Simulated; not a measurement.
Two members of one family (Ge19H28 nanocrystal and its variants), computed with an electronic-structure code in the gas phase. The two geometries come from different levels. HOMO and LUMO are taken over both spins. Binding counts from free atoms in the multiplicity of their measured ground term, without zero-point energy. The structures are stationary points that may keep the symmetry of their start.

First: Ge19H28 (singlet, charge 0, PBE-D4/def2-SVP geometry).

```xyz
47

Ge    0.224    1.344   -4.003
Ge   -1.538    3.694   -1.368
Ge    0.567   -2.623   -3.268
Ge   -1.130   -0.204   -0.574
Ge   -0.862   -4.139    0.083
Ge    2.431   -1.788    0.228
Ge   -2.672   -1.729    2.784
Ge    2.093    2.129   -0.498
Ge    0.644    0.593    2.897
Ge   -3.008    2.136    2.068
Ge    1.437   -0.714   -4.527
Ge   -0.061    1.749   -1.601
Ge   -2.220    4.156    0.935
Ge    3.556    0.175   -0.714
Ge    0.280   -2.188   -0.871
Ge   -1.516    0.204    1.812
Ge   -1.526   -3.859    2.419
Ge    2.134   -1.332    2.617
Ge    1.802    2.511    1.904
H     0.941    2.565   -4.655
H    -1.198    1.250   -4.632
H    -2.818    3.411   -2.211
H    -0.845    4.948   -1.980
H    -0.831   -2.996   -3.845
H     1.497   -3.857   -3.465
H    -2.505   -0.453   -1.274
H    -2.144   -4.390   -0.767
H     0.047   -5.397   -0.065
H     3.334   -3.049    0.043
H    -4.082   -1.810    2.125
H    -2.884   -1.494    4.310
H     2.779    3.373   -1.148
H     0.403    0.854    4.418
H    -4.389    1.742    1.466
H    -3.225    2.427    3.583
H     1.311   -1.008   -6.053
H     2.946   -0.524   -4.208
H    -3.363    5.216    0.927
H    -1.023    4.760    1.721
H     3.957   -0.065   -2.197
H     4.859    0.439    0.099
H    -0.271   -3.936    3.331
H    -2.476   -5.026    2.825
H     1.585   -2.581    3.364
H     3.522   -0.978    3.232
H     1.030    3.834    2.173
H     3.210    2.636    2.562
```

```
              level  HOMO (eV)  LUMO (eV)  gap (eV)  binding per atom (eV)
    PBE-D4/def2-SVP      -5.97      -1.87      4.09                   2.88
r2SCAN-D4/def2-TZVP      -6.23      -1.80      4.42                   2.92
     B3LYP-D4/6-31G      -6.62      -1.22      5.39                   2.82
   PBE0-D4/def2-SVP      -6.89      -1.18      5.71                   2.89
  PBE0-D4/def2-TZVP      -6.88      -1.24      5.65                   2.88
```

Second: Ge18BH28, B on a surface site (doublet, charge 0, r2SCAN-D4/def2-SVP geometry).

```csv
atom,x (Å),y (Å),z (Å)
Ge1,-3.745,0.256,-1.669
Ge2,-1.761,3.413,-1.458
Ge3,-2.853,-2.456,0.979
B4,-0.843,0.473,0.735
Ge5,0.141,-2.549,3.142
Ge6,0.835,-2.734,-0.731
Ge7,2.137,0.660,3.374
Ge8,-0.083,0.260,-3.023
Ge9,2.858,0.521,-0.500
Ge10,0.870,3.521,1.405
Ge11,-4.035,-2.079,-1.098
Ge12,-1.472,1.002,-1.164
Ge13,0.164,4.625,-0.627
Ge14,0.095,-2.163,-2.974
Ge15,-0.514,-1.626,0.974
Ge16,1.164,1.069,1.167
Ge17,2.260,-1.690,3.938
Ge18,3.109,-1.898,-0.525
Ge19,2.162,1.150,-2.742
H20,-4.080,0.513,-3.152
H21,-4.748,1.060,-0.815
H22,-2.982,3.883,-0.642
H23,-2.031,3.744,-2.940
H24,-3.562,-1.727,2.138
H25,-2.748,-3.952,1.352
H26,-1.586,0.870,1.613
H27,-0.952,-2.179,4.167
H28,0.150,-4.086,3.007
H29,0.780,-4.257,-0.472
H30,1.251,1.367,4.420
H31,3.523,1.339,3.403
H32,-0.682,0.728,-4.368
H33,4.180,1.209,-0.089
H34,-0.182,3.721,2.516
H35,2.225,4.041,1.936
H36,-5.523,-2.424,-0.880
H37,-3.471,-3.017,-2.178
H38,-0.197,6.086,-0.288
H39,1.327,4.631,-1.632
H40,-1.256,-2.826,-3.299
H41,1.133,-2.670,-3.998
H42,3.430,-2.366,3.202
H43,2.445,-1.915,5.451
H44,3.785,-2.409,0.761
H45,3.963,-2.344,-1.730
H46,2.177,2.681,-2.917
H47,3.141,0.544,-3.769
```

What does the change do? Estimate second minus first.


```
              level  Δ HOMO (eV)  Δ LUMO (eV)  Δ gap (eV)  Δ binding per atom (eV)
    PBE-D4/def2-SVP         0.58        -3.18       -3.76                     0.02
r2SCAN-D4/def2-TZVP         0.53        -3.27       -3.80                     0.02
     B3LYP-D4/6-31G         0.60        -3.46       -4.07                     0.02
   PBE0-D4/def2-SVP         0.55        -3.47       -4.02                     0.02
  PBE0-D4/def2-TZVP         0.55        -3.39       -3.94                     0.02
```

Wall-clock times with 47 atoms in the input: PBE-D4/def2-SVP single point (2 runs), 4.1 to 5.5 s each; B3LYP-D4/6-31G single point (2 runs), 4.4 to 8 s each; PBE0-D4/def2-SVP single point (2 runs), 6 to 11 s each; r2SCAN-D4/def2-TZVP single point (2 runs), 7 to 11 s each; PBE0-D4/def2-TZVP single point (7 runs), 8 to 60 s each; PBE-D4/def2-SVP relaxation, 28 s; r2SCAN-D4/def2-SVP relaxation, 98 s. They ran on one NVIDIA H100 GPU, with 11 threads of AMD EPYC 7R13. Launch command of the longest: `dft run in.yaml --threads 11 --pin off --events-out ev --progress --plain --max-ram 120832MiB --backend cuda --devices 0, --max-vram 75GiB`. Each time covers all that its run computed. The hosts were shared with other jobs. The program was a development build.
